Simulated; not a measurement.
The same group exchange along the group Mg, Zn, Cd.

Program: an electronic-structure code. Geometries: PBE0-D4/def2-TZVP. ΔE: electronic, gas phase. CCSD(T)/CBS is the MP2 limit (def2-TZVPP, def2-QZVPP) plus CCSD(T) − MP2 in def2-TZVPP, frozen cores. DFT in def2-TZVPP. Elements past krypton have def2 core potentials. For Cd, Mg outer-core shells are correlated without core-valence functions, which leaves a few kJ/mol of doubt a bond. Scalar relativity is left out up to krypton. One conformer a species, not always the lowest.

```json
{"reaction": "`[SiH3][O][Mg][Cl]` + `OC(O)O[SiH3]` → `[SiH3][O][Mg][O][SiH3]` + `OC(O)Cl`", "ωB97M-V (kJ/mol)": "71", "PBE0-D4 (kJ/mol)": "70", "CCSD(T)/CBS(def2) (kJ/mol)": "58"}
{"reaction": "`[SiH3][O][Zn][Cl]` + `OC(O)O[SiH3]` → `[SiH3][O][Zn][O][SiH3]` + `OC(O)Cl`", "ωB97M-V (kJ/mol)": "98", "PBE0-D4 (kJ/mol)": "97", "CCSD(T)/CBS(def2) (kJ/mol)": "93"}
{"reaction": "`[SiH3][O][Cd][Cl]` + `OC(O)O[SiH3]` → `[SiH3][O][Cd][O][SiH3]` + `OC(O)Cl`", "ωB97M-V (kJ/mol)": "119", "PBE0-D4 (kJ/mol)": "117", "CCSD(T)/CBS(def2) (kJ/mol)": "114"}
```

Largest T1 diagnostic: 0.015, for `[SiH3][O][Zn][O][SiH3]`.

Wall-clock times of runs on species here: CCSD(T)/def2-TZVPP single point (6 runs), 8 s to 3 min each. They ran on 2 to 4 threads of various AMD EPYC and Arm Neoverse processors (where recorded), plus one NVIDIA H100 GPU for one of the runs. Some shared hosts and GPUs; development build.
